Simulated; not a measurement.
A set of 12 reactions (group exchange), with CCSD(T)/CBS values in kJ/mol:

```tsv
reaction	ΔE
`BBCCCl` + CH₃OH → `OCCCCl` + `BB`	28.6
`CO[SiH](F)S[SiH2]Cl` + `FB1CC1` → `CC1CB1F` + `O[SiH](F)S[SiH2]Cl`	-56.3
`B[CH2][AlH][CH3]` + `C[CH]([GeH3])Br` → `B[CH2][AlH][GeH3]` + `CC(C)Br`	-14.9
`C=CC[SiH2]F` + `[F][AlH][NH][SiH3]` → `F[SiH2][AlH][NH][SiH3]` + `C=CCF`	291.4
`C#C[SeH]` + `[OH][GaH2]` → `[OH][GaH][SeH]` + `C#C`	-154.9
`OC(F)(F)[SiH2]Cl` + `CC(C)F` → `CC(C)[SiH2]Cl` + `OC(F)(F)F`	-56.6
`FC1(F)O[CH]1[AlH2]` + `NC[SiH3]` → `N[CH]([AlH2])[SiH3]` + `FC1(F)CO1`	4.2
`O=C(/C=C(\O)c1ccccc1)C(F)(F)F` + `c1ccccc1` → `c1ccc(-c2ccccc2)cc1` + `O=C(/C=C/O)C(F)(F)F`	-11.8
`FC(F)(F)CC(F)(F)F` + `FCF` → `FC(F)C(F)(F)CC(F)(F)F` + H–F	-5.0
`[BH2][SnH2][BH]F` + `CF` → `[BH2][SnH2][CH2]F` + `BF`	23.1
`C[O][SnH]([SH])[Cl]` + `C1=CC1` → `[SH][SnH2][Cl]` + `COC1=CC1`	82.7
`BOC(C)=O` + `B[SiH2]F` → `BB[SiH2]F` + `CC(=O)O`	93.2
```

Calculated with an electronic-structure code (gas phase, PBE0-D4/def2-TZVP geometries, no zero-point term in ΔE). CCSD(T)/CBS adds triple-zeta CCSD(T) − MP2 to the extrapolated MP2 energy (def2 sets, frozen cores). This one scheme is used for every species. Double bonds are as drawn, so ΔE can hold a change between cis and trans. Functionals use def2-TZVPP. Elements past krypton have def2 core potentials. For Br, Ga, Ge, Se, Sn outer-core shells are correlated without core-valence functions, which leaves a few kJ/mol of doubt a bond. Scalar relativity is left out up to krypton. One conformer a species, not always the lowest.

Question: Give the mean, mean absolute and largest difference (level minus CCSD(T)/CBS, kJ/mol) for: r2SCAN-D4, PBE0-D4, ωB97X-V, ωB97M-V, PBE, PBE0, MP2/def2-TZVPP, SCS-MP2/def2-TZVPP, CCSD/def2-TZVPP, CCSD(T)/def2-TZVPP, HF/def2-QZVPP, MP2/def2-QZVPP, SCS-MP2/def2-QZVPP, HF/CBS(def2). (Best estimate.)

Answer: Computed: 
| level | mean | mean absolute | largest |
| --- | --- | --- | --- |
| r2SCAN-D4 | -1.5 | 7.3 | -18.4 |
| PBE0-D4 | -4.6 | 10.0 | -25.2 |
| ωB97X-V | -1.3 | 6.1 | -16.3 |
| ωB97M-V | -0.5 | 4.1 | -14.9 |
| PBE | -2.6 | 13.1 | -31.3 |
| PBE0 | -3.7 | 10.4 | -27.9 |
| MP2/def2-TZVPP | 0.5 | 5.9 | 17.5 |
| SCS-MP2/def2-TZVPP | 1.6 | 5.5 | 10.4 |
| CCSD/def2-TZVPP | -0.6 | 3.9 | -11.7 |
| CCSD(T)/def2-TZVPP | -0.7 | 3.4 | -10.6 |
| HF/def2-QZVPP | 1.9 | 9.7 | 34.7 |
| MP2/def2-QZVPP | 1.2 | 5.2 | 21.3 |
| SCS-MP2/def2-QZVPP | 2.3 | 4.3 | 11.8 |
| HF/CBS(def2) | 2.0 | 9.7 | 34.7 |

The largest T1 diagnostic in the set is 0.015, for `BOC(C)=O` (customary mark 0.02).

CCSD(T)/CBS is a level of theory with its own doubt, and the functionals carry their triple-zeta basis error, so these figures describe this set and don't rank the functionals.

Wall times of runs on species here (2 to 22 atoms): PBE0-D4/def2-TZVPP single point (48 runs), 0.15 to 16 s each on 2 to 11 threads, plus one NVIDIA H100 GPU for 7 of the runs; wB97X-V/def2-TZVPP single point (48 runs), 0.4 to 17 s each on 2 to 11 threads, plus one NVIDIA H100 GPU for 7 of the runs; MP2/def2-QZVPP single point (38 runs), 2.4 to 39 s each on 2 to 11 threads, plus one NVIDIA H100 GPU for 9 of the runs; PBE0-D4/def2-TZVP vibrational analysis (32 runs), 1.2 s to 3.6 min each on 2 to 4 threads, plus one NVIDIA H100 GPU for 4 of the runs. They ran on various AMD EPYC, Arm Neoverse and Intel Xeon processors (where recorded). Some hosts and some GPUs were shared, so the times are rough. The program was a development build.
